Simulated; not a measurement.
Reaction: CH4Si (SMILES [SiH2]=C) → CH4Si (parent SMILES C=[SiH2], triplet)
Each species at its own B3LYP-D3(BJ)/def2-TZVP minimum.

Wanted: adiabatic triplet-singlet gap (0 K, harmonic B3LYP-D3(BJ) zero-point energies), in kcal/mol. Open shells are spin-unrestricted; no spin-orbit coupling. CBS(X,Y): correlation extrapolated as X^-3, Hartree-Fock from the larger set. A bracket is a step between two methods taken in the basis named. The functionals are non-relativistic, so their misses hold any scalar relativity. Double hybrids freeze cores in their MP2 part. 'core' is core correlation in cc-pwCVTZ (1s frozen past Ne), 'X2C' scalar relativity in cc-pVTZ-DK, both at CCSD(T). The restricted determinant of CH4Si (C=[SiH2], singlet) is unstable towards broken spin symmetry in at least one set run. The spin of CH4Si (parent SMILES C=[SiH2], triplet) was assumed, and the state is the lowest solution found for it.

CCSD(T)/CBS(cc-pV(T+d)Z,cc-pV(Q+d)Z) + [CCSDT(Q) - CCSD(T)]/cc-pV(T+d)Z + core + X2C gives 37.6 kcal/mol.

Question: How far off this value is PBE/def2-TZVPD, in which direction, and which of these levels come nearer: B3LYP/def2-TZVPD, wB97M-V/def2-TZVPD, B2PLYP/def2-TZVPD, CCSD(T)/CBS(cc-pV(T+d)Z,cc-pV(Q+d)Z) + core + X2C?

Answer: PBE gives 34.5 kcal/mol, 3.1 kcal/mol below it. Differences of the others: B3LYP/def2-TZVPD -3.7; wB97M-V/def2-TZVPD -0.9; B2PLYP/def2-TZVPD -2.3; CCSD(T)/CBS(cc-pV(T+d)Z,cc-pV(Q+d)Z) + core + X2C -0.2 kcal/mol. Nearer than PBE: wB97M-V/def2-TZVPD, B2PLYP/def2-TZVPD, CCSD(T)/CBS(cc-pV(T+d)Z,cc-pV(Q+d)Z) + core + X2C.
